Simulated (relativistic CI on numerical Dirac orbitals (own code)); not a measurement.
**Line list: Forbidden lines, Bk XXVIII**

Computed by Dirac-Coulomb-Breit CI, KLI orbitals optimised for each configuration, a model potential for QED, unscaled Slater integrals (own radial code, finite nucleus).

Configuration list (outside the closed core [Kr] 4d10 4f14): 5s2 5p6 5d2, 5s2 5p6 5d 5f, 5s2 5p5 5d3, 5s2 5p6 5d 6s, 5s2 5p6 5d 5g, 5s 5p6 5d3, 5s2 5p5 5d2 5f, 5s2 5p6 5d 6p, 5s2 5p6 5f 6s, 5s2 5p5 5d2 5g, 5s 5p6 5d2 5f, 5s2 5p6 6s 6p, 5s2 5p6 5d 6d, 5s2 5p5 5d2 6s, 5s2 5p6 5f 5g, 5s 5p6 5d2 5g, 5s2 5p6 5d 6f, 5s2 5p6 5d 7s, 5s2 5p5 5d2 6p, 5s2 5p6 5g 6p, 5s2 5p6 5f2, 5s2 5p5 5f3, 5s2 5p6 6s2, 5s2 5p5 5f 6s2, 5s2 5p6 5g2, 5s2 5p5 5f 5g2, 5p6 5d4, 5p5 5d5, 5p5 5d4 5f, 5s2 5p6 5f 6p, 5s2 5p5 5f2 6p, 5s2 5p6 6p2, 5s2 5p5 5f 6p2, 5s2 5p6 5g 6s, 5s2 5p5 5f 5g 6s. Double excitations out of closed p, d and f shells are left out; levels of such configurations are missing from the list, as are those of other unlisted configurations, and high levels can miss mixing partners. These lack a partner that the ground configuration has and come out too high: 5s2 5p5 5d2 5g, 5s 5p6 5d2 5f, 5s2 5p5 5d2 6s, 5s 5p6 5d2 5g, 5s2 5p5 5d2 6p.

```
λ vac (Å)                   Lower                       Upper  Type   A (s⁻¹)  E lower (eV)  E upper (eV)
   68.428    5s2 5p6 5d2 3F_3 [3]    5s2 5p6 5d 6s 1D_2 [104]    E2  1.42e+07        14.956       196.145
   68.843    5s2 5p6 5d2 3F_3 [3]    5s2 5p6 5d 6s 3D_3 [103]    E2  1.71e+07        14.956       195.053
   69.025    5s2 5p6 5d2 3F_2 [1]     5s2 5p6 5d 6s 3D_2 [88]    E2  3.57e+07         0.000       179.622
   69.082  5s2 5p5 5d3 3G°_5 [19]  5s2 5p5 5d2 6s 3H°_6 [393]    E2  1.60e+07       132.455       311.930
   69.255    5s2 5p6 5d2 3F_2 [1]     5s2 5p6 5d 6s 3D_1 [87]    E2  3.28e+07         0.000       179.024
   69.396  5s2 5p5 5d3 3H°_6 [23]  5s2 5p5 5d2 6s 3H°_6 [393]    E2  2.15e+07       133.268       311.930
   69.755    5s2 5p6 5d2 1G_4 [6]    5s2 5p6 5d 6s 1D_2 [104]    E2  2.60e+07        18.402       196.145
   69.830    5s2 5p6 5d2 3P_2 [4]    5s2 5p6 5d 6s 3D_3 [103]    E2  1.40e+07        17.502       195.053
   70.168    5s2 5p6 5d2 3P_1 [5]    5s2 5p6 5d 6s 3D_3 [103]    E2  1.00e+07        18.358       195.053
   70.186    5s2 5p6 5d2 1G_4 [6]    5s2 5p6 5d 6s 3D_3 [103]    E2  1.84e+07        18.402       195.053
   71.241    5s2 5p6 5d2 3P_0 [2]     5s2 5p6 5d 6s 3D_2 [88]    E2  9.32e+06         5.588       179.622
   75.294    5s2 5p6 5d2 3F_3 [3]     5s2 5p6 5d 6s 3D_2 [88]    E2  1.96e+07        14.956       179.622
   75.548    5s2 5p6 5d2 3F_4 [7]    5s2 5p6 5d 6s 1D_2 [104]    E2  3.21e+07        32.031       196.145
   75.569    5s2 5p6 5d2 3F_3 [3]     5s2 5p6 5d 6s 3D_1 [87]    E2  1.99e+07        14.956       179.024
   76.053    5s2 5p6 5d2 3F_4 [7]    5s2 5p6 5d 6s 3D_3 [103]    E2  3.04e+07        32.031       195.053
   76.219  5s2 5p5 5d3 3I°_7 [44]  5s2 5p5 5d2 6s 3H°_6 [393]    E2  1.93e+07       149.260       311.930
   76.438    5s2 5p6 5d2 3P_2 [8]    5s2 5p6 5d 6s 1D_2 [104]    E2  3.04e+07        33.942       196.145
   76.760    5s2 5p6 5d2 3P_2 [4]     5s2 5p6 5d 6s 3D_1 [87]    E2  1.97e+07        17.502       179.024
   76.904    5s2 5p6 5d2 1G_4 [6]     5s2 5p6 5d 6s 3D_2 [88]    E2  3.21e+07        18.402       179.622
   77.169    5s2 5p6 5d2 3P_1 [5]     5s2 5p6 5d 6s 3D_1 [87]    E2  1.69e+07        18.358       179.024
```

Terms are leading LS components. Brackets give the number of a level in order of energy, since labels repeat. The list gives strong lines, with weight on those to low levels, among the lowest 400 of 6593 levels, so that lines to higher ones, which can be the strongest, are missing. Levels whose partners in the same complex of configurations lie outside the list can be far off, and so can their lines. Rates are taken at the computed energies, electric ones in the length gauge.

At this charge energies of transitions that change n are usually good to better than 1 %, and those within a shell (Δn = 0) to a few per cent. Terms inside the open d or f shell come out 10 to 20 % too wide with unscaled integrals.

LS names give the leading component of a level, which can be under half, so a name can repeat, a term be missing and a line seem to break the LS rules.

Run time: the run behind this took 10 s of wall time on one thread of Arm Neoverse V2. The host was shared with other jobs.
